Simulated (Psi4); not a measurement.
C$_{5}$H$_{5}$, charge +1, singlet, geometry from GFN2-xTB (a state made from the parent by changing its charge); MP2/6-31G** run with Psi4.

Input for Psi4:
```
memory 2 GB

molecule {
1 1
C    -0.53205616   -0.86345666    0.14388559
C     0.60418263   -1.18011352   -0.35438501
C     1.05943595    0.25463779   -0.27272510
C     0.08461013    1.12149630    0.09047123
C    -1.19724398    0.37659824    0.36352611
H     1.17786828   -2.03625580   -0.63843588
H     2.10066614    0.46260954   -0.46133939
H     0.18898738    2.18084087    0.24823848
H    -2.00355871    0.58350347   -0.34606612
H    -1.57753439    0.55432895    1.37296595
}

set {
  basis 6-31g**
  freeze_core true
  mp2_type conv
  scf_type pk
  puream true
  d_convergence 1e-8
}

energy('mp2')
print_variables()
```

What the program printed (banner, timings and long lists left out):

```
   => Loading Basis Set <=

    Name: 6-31G**
    Role: ORBITAL
    Keyword: BASIS

         ---------------------------------------------------------
                                   SCF
               by Justin Turney, Rob Parrish, Andy Simmonett
                          and Daniel G. A. Smith
                              RHF Reference
         ---------------------------------------------------------

  ==> Geometry <==

    Molecular point group: c1
    Full point group: C1

    Geometry (in Angstrom), charge = 1, multiplicity = 1:

       Center              X                  Y                   Z               Mass
    ------------   -----------------  -----------------  -----------------  -----------------
         C           -0.533788699308    -0.836836186970     0.146560762800    12.000000000000
         C            0.602450090692    -1.153493046970    -0.351709837200    12.000000000000
         C            1.057703410692     0.281258263030    -0.270049927200    12.000000000000
         C            0.082877590692     1.148116773030     0.093146402800    12.000000000000
         C           -1.198976519308     0.403218713030     0.366201282800    12.000000000000
         H            1.176135740692    -2.009635326970    -0.635760707200     1.007825032230
         H            2.098933600692     0.489230013030    -0.458664217200     1.007825032230
         H            0.187254840692     2.207461343030     0.250913652800     1.007825032230
         H           -2.005291249308     0.610123943030    -0.343390947200     1.007825032230
         H           -1.579266929308     0.580949423030     1.375641122800     1.007825032230

  Running in c1 symmetry.

  Rotational constants: A =      0.35712  B =      0.25724  C =      0.15419 [cm^-1]
  Rotational constants: A =  10706.13405  B =   7711.76619  C =   4622.53501 [MHz]
  Nuclear repulsion =  150.614510457804698

  Charge       = 1
  Multiplicity = 1
  Electrons    = 34
  Nalpha       = 17
  Nbeta        = 17

  ==> Algorithm <==

  SCF Algorithm Type is PK.
  DIIS enabled.
  MOM disabled.
  Fractional occupation disabled.
  Guess Type is SAD.
  Energy threshold   = 1.00e-08
  Density threshold  = 1.00e-08
  Integral threshold = 1.00e-12

  ==> Primary Basis <==

  Basis Set: 6-31G**
    Blend: 6-31G**
    Number of shells: 45
    Number of basis functions: 95
    Number of Cartesian functions: 100
    Spherical Harmonics?: true
    Max angular momentum: 2

  ==> Integral Setup <==

  Using in-core PK algorithm.
   Calculation information:
      Number of atoms:                  10
      Number of AO shells:              45
      Number of primitives:            100
      Number of atomic orbitals:       100
      Number of basis functions:        95

      Integral cutoff                 1.00e-12
      Number of threads:                 1

  Performing in-core PK
  Using 20798160 doubles for integral storage.
  We computed 504858 shell quartets total.
  Whereas there are 536130 unique shell quartets.

  ==> DiskJK: Disk-Based J/K Matrices <==

    J tasked:                  Yes
    K tasked:                  Yes
    wK tasked:                  No
    Schwarz Cutoff:          1E-12

  Minimum eigenvalue in the overlap matrix is 1.4677965208E-03.
  Reciprocal condition number of the overlap matrix is 2.5333059574E-04.
    Using symmetric orthogonalization.

  ==> Pre-Iterations <==

  SCF Guess: Superposition of Atomic Densities via on-the-fly atomic UHF (no occupation information).

   -------------------------
    Irrep   Nso     Nmo
   -------------------------
     A         95      95
   -------------------------
    Total      95      95
   -------------------------

  ==> Iterations <==

                        Total Energy        Delta E     RMS |[F,P]|

   @RHF iter SAD:  -191.68438774732718   -1.91684e+02   0.00000e+00
   @RHF iter   1:  -191.75096855541656   -6.65808e-02   3.47805e-03 ADIIS/DIIS
[...]
  @RHF Final Energy:  -191.83996318531669
    Total Energy =                       -191.8399631853166909
  DIE_IF_NOT_CONVERGED          => (empty)
[...]
  PARENT_SYMMETRY               => (empty)
  PCG_BETA_TYPE                 => (empty)
  PCG_CONVERGENCE               => (empty)
  PCG_MAXITER                   => (empty)
  PCM                           => (empty)
  PE                            => (empty)
  PRINT                         => (empty)
  PRINT_NOONS                   => (empty)
  PROPERTIES                    => (empty)
  PROPERTIES_ORIGIN             => (empty)
  PUREAM                        => TRUE            !
  QC_MODULE                     => (empty)
  RAS1                          => (empty)
  RAS2                          => (empty)
  RAS3                          => (empty)
  RAS4                          => (empty)
  RELATIVISTIC                  => (empty)
  RELAXED                       => (empty)
  REMP_A                        => (empty)
  RESTRICTED_DOCC               => (empty)
  RESTRICTED_UOCC               => (empty)
  RMS_MOGRAD_CONVERGENCE        => (empty)
  R_CONVERGENCE                 => (empty)
  SCF_TYPE                      => PK              !
  SCREENING                     => (empty)
  SCS_TYPE                      => (empty)
  SOCC                          => (empty)
  SOS_TYPE                      => (empty)
  SPIN_SCALE_TYPE               => NONE            !
  SS_SCALE                      => (empty)
  SYMMETRIZE                    => (empty)
  TPDM_ABCD_TYPE                => (empty)
  WFN                           => (empty)
  WFN_TYPE                      => OMP2            !
  WRITER_FILE_LABEL             => (empty)
  ZORA_BASIS_TOLERANCE          => (empty)
  ZORA_NR_DEBUG                 => (empty)
  ZORA_PRUNING_SCHEME           => (empty)
  ZORA_RADIAL_POINTS            => (empty)
  ZORA_SPHERICAL_POINTS         => (empty)

 ==============================================================================
 ==============================================================================
 ==============================================================================

                             MP2
                    Program Written by Ugur Bozkaya,
              Additional Contributions by J. P. Misiewicz

 ==============================================================================
 ==============================================================================
 ==============================================================================

	MO spaces per irreps...

	IRREP   FC    OCC   VIR  FV
	==============================
	   A     5    12    78    0
	==============================

	Cost of iabc is     56 MB
	Cost of abcd is    280 MB
	Switching to the incore algorithm for iabc..
	Switching to the incore algorithm for abcd..

	Computing MP2 energy using SCF MOs (Canonical MP2)...
	==============================================================================
	Nuclear Repulsion Energy (a.u.)    :   150.61451045780470
	SCF Energy (a.u.)                  :  -191.83996318531669
	REF Energy (a.u.)                  :  -191.83996318531669
	Alpha-Alpha Contribution (a.u.)    :    -0.07776908736926
	Alpha-Beta Contribution (a.u.)     :    -0.47648921198636
	Beta-Beta Contribution (a.u.)      :    -0.07776908736926
	Scaled_SS Correlation Energy (a.u.):    -0.05184605824617
	Scaled_OS Correlation Energy (a.u.):    -0.57178705438363
	SCS-MP2 Total Energy (a.u.)        :  -192.46359629794648
	SOS-MP2 Total Energy (a.u.)        :  -192.41175023970032
	SCSN-MP2 Total Energy (a.u.)       :  -192.11371037285650
	SCS-MP2-VDW Total Energy (a.u.)    :  -192.52763846402846
	SOS-PI-MP2 Total Energy (a.u.)     :  -192.50704808209758
	MP2 Correlation Energy (a.u.)      :    -0.63202738672487
	MP2 Total Energy (a.u.)            :  -192.47199057204156
	==============================================================================

  Variable Map:
  ----------------------------------------------------------------------------
[...]
  Array Variable Map:
  ----------------------------------------------------------------------------
[...]
[...]
```
